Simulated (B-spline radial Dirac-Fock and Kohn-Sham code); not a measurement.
## How core holes in Zn²⁺ decay

System: the Zn²⁺ ion, [Ar] 3d10, inside a Watson sphere of charge -2 and radius 1.6 Å (a model of the Madelung potential; inside it an electron's potential energy is raised by 18.0 eV).

Calculated with a radial finite-basis atomic code, using one-electron (LDA, Dirac) transition rates at Dirac-Fock energies.

Partial widths are in eV. Coster-Kronig decay leaves a hole in the same principal shell; its rates are the weakest part of the model, often 1.5 to 2.5 times too large and more for N holes. Holes without an open Auger channel, or with an unreliable SCF state, are not listed.

```tsv
hole	radiative	Auger	Coster-Kronig	total	fluorescence yield	lifetime (fs)
1s	0.769	0.822	0	1.59	0.483	0.414
2s	0.00591	0.470	8.00	8.47	0.000697	0.0777
2p1/2	0.00783	0.682	0	0.689	0.0114	0.955
2p3/2	0.00770	0.707	0	0.714	0.0108	0.922
3s	4.53e-05	0	2.17	2.17	2.09e-05	0.304
3p1/2	0.000145	0	4.08	4.08	?	?
3p3/2	0.000135	0	3.86	3.86	3.50e-05	0.170
```

**Question.** What are the fluorescence yield and the lifetime of the 3p1/2 hole?

**Answer.** The yield is the radiative width over the total, 3.56e-05, and the lifetime is ħ/Γ = 0.161 fs.
